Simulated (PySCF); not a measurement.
# Cf⁵⁹⁺: ionisation energy

Cf⁵⁹⁺ [Kr] 4d3 (4F) → Cf⁶⁰⁺ [Kr] 4d2 (3F), as a difference of total energies. Computed with PySCF 2.14 in an uncontracted even-tempered set (18 s from 8.9 bohr⁻², ratio 2.5; 14 p from 12 bohr⁻², ratio 2.5; 8 d from 12 bohr⁻², ratio 2.5; 4 f from 49 bohr⁻², ratio 2.7; 3 g from 73 bohr⁻², ratio 2.7), with scalar relativity by spin-free X2C-1e. Correlated levels: outer shells: [Ar] 3d10 frozen; virtual orbitals above 40 to 60 times the deepest correlated orbital energy dropped. The calculations carry no spin-orbit coupling.

| method | ionisation energy (eV) |
| --- | --- |
| UHF | 3788.5 |
| LDA | 3789.9 |
| PBE | 3790.1 |
| PBE0 | 3790.2 |
| r2SCAN | 3790.7 |
| MP2 (outer shells) | 3788.3 |
| SCS-MP2 (outer shells) | 3788.2 |

Spin-orbit coupling is strong in these open shells (close to jj coupling). The scalar numbers leave it out and a first-order estimate fails, so it can dominate the gap to the real levels.

Breit and QED terms and the two-electron picture change are absent.

For comparison: 3828 ± 7 eV (theoretical estimate listed by NIST; NIST Atomic Spectra Database, ionization energies).
